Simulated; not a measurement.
Series SiX4: PBE-D4/def2-SVP single points on relaxed structures, gas phase. Binding counts from free atoms in the multiplicity of their measured ground term, without zero-point energy. The structures are stationary points that may keep the symmetry of their start.

Task: Estimate the order by HOMO (eV), lowest first.
A. Si(vinyl)4 (C8H12Si) (singlet)
B. Si(NCO)4 (SiC4N4O4) (singlet)
C. Si(OH)4 (SiO4H4) (singlet)
D. SiCl4 (singlet)
E. SiF4 (singlet)
F. Si(NH2)4 (SiN4H8) (singlet)
G. SiH4 (singlet)

Result: E (-10.18), G (-8.47), D (-7.94), B (-7.51), C (-6.93), A (-6.36), F (-4.82).

In full:

```json
{"species": "SiCl4", "atoms": "5", "state": "singlet", "geometry": "PBE-D4/def2-SVP", "HOMO (eV)": "-7.94", "LUMO (eV)": "-1.69", "gap (eV)": "6.26", "binding per atom (eV)": "3.38", "point group (within 0.1 Å)": "Td"}
{"species": "SiF4", "atoms": "5", "state": "singlet", "geometry": "PBE-D4/def2-SVP", "HOMO (eV)": "-10.18", "LUMO (eV)": "-0.82", "gap (eV)": "9.37", "binding per atom (eV)": "4.88", "point group (within 0.1 Å)": "Td"}
{"species": "SiH4", "atoms": "5", "state": "singlet", "geometry": "PBE0-D4/def2-TZVP", "HOMO (eV)": "-8.47", "LUMO (eV)": "0.62", "gap (eV)": "9.10", "binding per atom (eV)": "2.72", "point group (within 0.1 Å)": "Td"}
{"species": "Si(OH)4 (SiO4H4)", "atoms": "9", "state": "singlet", "geometry": "PBE-D4/def2-SVP", "HOMO (eV)": "-6.93", "LUMO (eV)": "-0.05", "gap (eV)": "6.88", "binding per atom (eV)": "4.29", "point group (within 0.1 Å)": "–"}
{"species": "Si(NH2)4 (SiN4H8)", "atoms": "13", "state": "singlet", "geometry": "r2SCAN-D4/def2-SVP", "HOMO (eV)": "-4.82", "LUMO (eV)": "0.76", "gap (eV)": "5.58", "binding per atom (eV)": "3.73", "point group (within 0.1 Å)": "D2d"}
{"species": "Si(NCO)4 (SiC4N4O4)", "atoms": "13", "state": "singlet", "geometry": "r2SCAN-D4/def2-SVP", "HOMO (eV)": "-7.51", "LUMO (eV)": "-1.29", "gap (eV)": "6.22", "binding per atom (eV)": "6.17", "point group (within 0.1 Å)": "–"}
{"species": "Si(SiH3)4 (Si5H12)", "atoms": "17", "state": "singlet", "geometry": "PBE-D4/def2-SVP", "HOMO (eV)": "-6.97", "LUMO (eV)": "-0.93", "gap (eV)": "6.04", "binding per atom (eV)": "2.95", "point group (within 0.1 Å)": "–"}
{"species": "Si(vinyl)4 (C8H12Si)", "atoms": "21", "state": "singlet", "geometry": "r2SCAN-D4/def2-SVP", "HOMO (eV)": "-6.36", "LUMO (eV)": "-1.71", "gap (eV)": "4.65", "binding per atom (eV)": "4.51", "point group (within 0.1 Å)": "–"}
```

The gap (eV) runs from 4.65 (Si(vinyl)4) to 9.37 (SiF4).

Cost: 24 of the runs behind this (inputs of 5 to 21 atoms) took 0.2 to 43 s of wall time each (median 2.7 s), on 2 to 4 threads of various AMD EPYC, Arm Neoverse and Intel Xeon processors, plus one NVIDIA H100 GPU for 5 of the runs. Of these: PBE0-D4/def2-TZVP relaxation (5 atoms), 0.95 s on 4 threads; r2SCAN-D4/def2-SVP relaxation (3 runs, 13 to 21 atoms), 21 to 43 s each on 2 to 4 threads, plus one NVIDIA H100 GPU for 2 of the runs. Launch command of the longest: `dft run in.yaml --threads 4 --pin off --events-out ev --progress --plain --max-ram 4787MiB`. Each time covers all that its run computed. The hosts and some GPUs were shared, and the program was a development build.
